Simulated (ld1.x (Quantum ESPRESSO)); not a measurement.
**Building the ultrasoft potential for Ag (PW91, non-relativistic).**

Input for ld1.x (Quantum ESPRESSO) 7.5:

```
&input
   title='Ag', zed=47., rel=0, dft='PW91', iswitch=3,
   config='[Kr] 4d8 5s0 5p0',
   nld=3, rlderiv=2.95, eminld=-5.0, emaxld=5.0, deld=0.02
 /
 &inputp
   pseudotype=3, tm=.true., lloc=-1, rcloc=1.90,
   nlcc=.true., rcore=1.20,
   which_augfun='PSQ', rmatch_augfun_nc=.true.,
   file_pseudopw='Ag.UPF', file_wfcaegen='ae.wfc', file_wfcncgen='nc.wfc', file_beta='beta', file_chi='chi', file_wfcusgen='us.wfc'
 /
6
5S  1  0   0.00   0.00  1.85  2.55  0.0
5S  1  0   0.00  -1.25  1.85  2.55  0.0
5P  2  1   0.00   0.00  2.25  2.70  0.0
5P  2  1   0.00   0.05  2.25  2.70  0.0
4D  3  2   8.00   0.00  1.20  1.45  0.0
4D  3  2   0.00  -2.90  1.20  1.45  0.0
 &test
   configts(1)='4d8 5s0 5p0'
 /
```

Command:

```bash
ld1.x < Ag.in > Ag.out
```

The program printed (shortened: banner, matrices, multipoles, cross overlaps and the repeated all-electron block are left out):

```
Program LD1 v.7.5
     --------------------------- All-electron run ----------------------------

     Ag

     atomic number is 47.00
     dft =PW91   lsd =0 sic =0 latt =0  beta=0.20 tr2=1.0E-14
     Exchange-correlation= PW91
                           (   1   4   2   2   0   0   0)
     mesh =1237 r(mesh) =  99.46963 a.u. xmin = -7.00 dx = 0.01250
     1 Ry =  13.60569312 eV

     n l     nl                  e(Ry)          e(Ha)          e(eV)
     1 0     1S 1( 2.00)     -1805.9485      -902.9742    -24571.1804
     2 0     2S 1( 2.00)      -262.9262      -131.4631     -3577.2926
     2 1     2P 1( 6.00)      -244.8930      -122.4465     -3331.9385
     3 0     3S 1( 2.00)       -50.3479       -25.1740      -685.0183
     3 1     3P 1( 6.00)       -43.0792       -21.5396      -586.1219
     4 0     4S 1( 2.00)        -9.2896        -4.6448      -126.3919
     4 1     4P 1( 6.00)        -6.9830        -3.4915       -95.0088
     3 2     3D 1(10.00)       -29.6377       -14.8188      -403.2408
     4 2     4D 1( 8.00)        -3.2598        -1.6299       -44.3515
     5 0     5S 1( 0.00)        -2.2379        -1.1190       -30.4486
     5 1     5P 1( 0.00)        -1.7345        -0.8672       -23.5988

     final scf error:  4.7E-15 reached in  24 iterations

     Etot =  -10395.882414 Ry,   -5197.941207 Ha, -141443.185873 eV

     Ekin =   10391.511605 Ry,    5195.755803 Ha,  141383.717987 eV
     Encl =  -24631.719406 Ry,  -12315.859703 Ha, -335131.615326 eV
     Eh   =    4135.023684 Ry,    2067.511842 Ha,   56259.863308 eV
     Exc  =    -290.698299 Ry,    -145.349149 Ha,   -3955.151841 eV

     normalization and overlap integrals

     s(1S/1S) =  1.000000  <r> =   0.0324  <r2> =    0.0014  r(max) =   0.0215
     s(2S/2S) =  1.000000  <r> =   0.1405  <r2> =    0.0232  r(max) =   0.1194
     s(2P/2P) =  1.000000  <r> =   0.1200  <r2> =    0.0175  r(max) =   0.0930
     s(3S/3S) =  1.000000  <r> =   0.3812  <r2> =    0.1660  r(max) =   0.3455
     s(3P/3P) =  1.000000  <r> =   0.3731  <r2> =    0.1615  r(max) =   0.3328
     s(4S/4S) =  1.000000  <r> =   0.9346  <r2> =    0.9883  r(max) =   0.8499
     s(4P/4P) =  1.000000  <r> =   0.9985  <r2> =    1.1389  r(max) =   0.8824
     s(3D/3D) =  1.000000  <r> =   0.3455  <r2> =    0.1420  r(max) =   0.2725
     s(4D/4D) =  1.000000  <r> =   1.2392  <r2> =    1.8142  r(max) =   0.9999
     s(5S/5S) =  1.000000  <r> =   2.4086  <r2> =    6.4851  r(max) =   2.1703
     s(5P/5P) =  1.000000  <r> =   2.7509  <r2> =    8.4590  r(max) =   2.4902

     ------------------------ End of All-electron run ------------------------

     --------------------- Generating US pseudopotential ---------------------

      Generating local potential from pseudized AE potential:
      Matching radius rcloc =   1.9000

      Local pseudo, rcloc= 1.915 Estimated cut-off energy=     6.31 Ry

      Computing core charge for nlcc:

       r > 1.21 : true rho core
       r < 1.21 : rho core = a sin(br)/r    a=   9.96  b=   2.14

      Integrated core pseudo-charge :   7.78
      Wfc-us  5S rcutus= 2.521  Estimated cut-off energy=     7.48 Ry
      Wfc-us  5S rcutus= 2.521  Estimated cut-off energy=     9.63 Ry
      Wfc-us  5P rcutus= 2.718  Estimated cut-off energy=    10.37 Ry
      Wfc-us  5P rcutus= 2.718  Estimated cut-off energy=    15.55 Ry
      Wfc-us  4D rcutus= 1.455  Estimated cut-off energy=    54.84 Ry
      Wfc-us  4D rcutus= 1.455  Estimated cut-off energy=    56.20 Ry

     Q pseudized with Bessel functions
     Expected ecutrho=     361.3627 due to l1=  2   l2=  2

     ------------------- End of pseudopotential generation -------------------

     Computing logarithmic derivative in   2.94799
     Computing logarithmic derivative in   2.94799
     Computing the partial wave expansion
     R is outside the sphere for l=    0 j= 0.00
     R is outside the sphere for l=    0 j= 0.00
     R is outside the sphere for l=    1 j= 0.00
     R is outside the sphere for l=    1 j= 0.00
     R is outside the sphere for l=    2 j= 0.00
     R is outside the sphere for l=    2 j= 0.00

     ---------------------- Testing the pseudopotential ----------------------

     Ag

     atomic number is 47.00   valence charge is 11.00
     dft =PW91   lsd =0 sic =0 latt =0  beta=0.20 tr2=1.0E-14
     mesh =1237 r(mesh) =  99.46963 xmin = -7.00 dx = 0.01250

     n l     nl             e AE (Ry)        e PS (Ry)    De AE-PS (Ry)
     3 2     4D   1( 8.00)       -3.25978       -3.25978        0.00000
     1 0     5S   1( 0.00)       -2.23793       -2.23793        0.00000
     2 1     5P   1( 0.00)       -1.73448       -1.73448        0.00000

     eps = 3.5E-16  iter =  1

     Etot =  -10395.882414 Ry,   -5197.941207 Ha, -141443.185873 eV
     Etotps =   -85.045594 Ry,     -42.522797 Ha,   -1157.104247 eV

     Ekin =      52.875317 Ry,      26.437659 Ha,     719.405338 eV
     Encl =    -148.890939 Ry,     -74.445469 Ha,   -2025.764418 eV
     Ehrt =      49.481173 Ry,      24.740587 Ha,     673.225659 eV
     Ecxc =     -25.643830 Ry,     -12.821915 Ha,    -348.902084 eV
     (Ecc =     -11.162706 Ry,      -5.581353 Ha,    -151.876350 eV)
     Epseu=     -12.867315 Ry,      -6.433658 Ha,    -175.068741 eV

     ---------------------- End of pseudopotential test ----------------------
```

Note: ghost state, extra bound levels that the all-electron valence spectrum of the same l lacks: s at -24.5 eV. A true bound ghost makes a file unfit for plane-wave use.

Generation and configuration tests took about 0.6 s on one core of a shared server CPU.
